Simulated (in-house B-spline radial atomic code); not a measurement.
Successive ionisation energies of protactinium; each step leads to the configuration of the next row (after the last: [Kr] 4d3/2(3)). Dirac energy differences include first-order Breit, QED and recoil terms. NIST's values go from ground level to ground level; the uncertainty of those that are theory runs from under 0.1 % in few-electron ions to several per cent in heavy many-electron ones. Computed with an all-electron radial atomic-structure program (B-spline basis): Dirac-Hartree-Fock, jj configuration that fills j = l - 1/2 first, finite nuclei.

A number in brackets counts the electrons of a j subshell.

```json
{"ion": "Pa39+", "configuration": "[Kr] 4d10 4f5/2(6)", "ionisation energy (eV)": "1763.5", "tabulated value (eV)": "1760", "tabulated kind": "tabulated theory", "computed minus tabulated (eV)": "3.5", "highest orbital": "4f5/2", "largest mean radius (bohr)": "0.34117"}
{"ion": "Pa40+", "configuration": "[Kr] 4d10 4f5/2(5)", "ionisation energy (eV)": "1833.8", "tabulated value (eV)": "1830", "tabulated kind": "tabulated theory", "computed minus tabulated (eV)": "3.8", "highest orbital": "4f5/2", "largest mean radius (bohr)": "0.33883"}
{"ion": "Pa41+", "configuration": "[Kr] 4d10 4f5/2(4)", "ionisation energy (eV)": "1905.2", "tabulated value (eV)": "1910", "tabulated kind": "tabulated theory", "computed minus tabulated (eV)": "-4.8", "highest orbital": "4f5/2", "largest mean radius (bohr)": "0.33708"}
{"ion": "Pa42+", "configuration": "[Kr] 4d10 4f5/2(3)", "ionisation energy (eV)": "1977.6", "tabulated value (eV)": "1980", "tabulated kind": "tabulated theory", "computed minus tabulated (eV)": "-2.4", "highest orbital": "4f5/2", "largest mean radius (bohr)": "0.33533"}
{"ion": "Pa43+", "configuration": "[Kr] 4d10 4f5/2(2)", "ionisation energy (eV)": "2051.0", "tabulated value (eV)": "2060", "tabulated kind": "tabulated theory", "computed minus tabulated (eV)": "-9.0", "highest orbital": "4f5/2", "largest mean radius (bohr)": "0.33357"}
{"ion": "Pa44+", "configuration": "[Kr] 4d10 4f5/2(1)", "ionisation energy (eV)": "2125.5", "tabulated value (eV)": "2130", "tabulated kind": "tabulated theory", "computed minus tabulated (eV)": "-4.5", "highest orbital": "4f5/2", "largest mean radius (bohr)": "0.33183"}
{"ion": "Pa45+", "configuration": "[Kr] 4d10", "ionisation energy (eV)": "2483.1", "tabulated value (eV)": "2483", "tabulated kind": "tabulated theory", "computed minus tabulated (eV)": "0.1", "highest orbital": "4d5/2", "largest mean radius (bohr)": "0.33009"}
{"ion": "Pa46+", "configuration": "[Kr] 4d3/2(4) 4d5/2(5)", "ionisation energy (eV)": "2552.5", "tabulated value (eV)": "2550", "tabulated kind": "tabulated theory", "computed minus tabulated (eV)": "2.5", "highest orbital": "4d5/2", "largest mean radius (bohr)": "0.32868"}
{"ion": "Pa47+", "configuration": "[Kr] 4d3/2(4) 4d5/2(4)", "ionisation energy (eV)": "2622.6", "tabulated value (eV)": "2620", "tabulated kind": "tabulated theory", "computed minus tabulated (eV)": "2.6", "highest orbital": "4d5/2", "largest mean radius (bohr)": "0.32729"}
{"ion": "Pa48+", "configuration": "[Kr] 4d3/2(4) 4d5/2(3)", "ionisation energy (eV)": "2693.2", "tabulated value (eV)": "2696", "tabulated kind": "tabulated theory", "computed minus tabulated (eV)": "-2.8", "highest orbital": "4d5/2", "largest mean radius (bohr)": "0.3259"}
{"ion": "Pa49+", "configuration": "[Kr] 4d3/2(4) 4d5/2(2)", "ionisation energy (eV)": "2764.5", "tabulated value (eV)": "2766", "tabulated kind": "tabulated theory", "computed minus tabulated (eV)": "-1.5", "highest orbital": "4d5/2", "largest mean radius (bohr)": "0.32453"}
{"ion": "Pa50+", "configuration": "[Kr] 4d3/2(4) 4d5/2(1)", "ionisation energy (eV)": "2836.4", "tabulated value (eV)": "2837", "tabulated kind": "tabulated theory", "computed minus tabulated (eV)": "-0.6", "highest orbital": "4d5/2", "largest mean radius (bohr)": "0.32316"}
{"ion": "Pa51+", "configuration": "[Kr] 4d3/2(4)", "ionisation energy (eV)": "2967.5", "tabulated value (eV)": "2968", "tabulated kind": "tabulated theory", "computed minus tabulated (eV)": "-0.5", "highest orbital": "4d3/2", "largest mean radius (bohr)": "0.32181"}
```

Run times: 14 timed runs behind this took 0.37 to 1.1 s of wall time each (median 0.54 s), on one thread (processor not recorded).
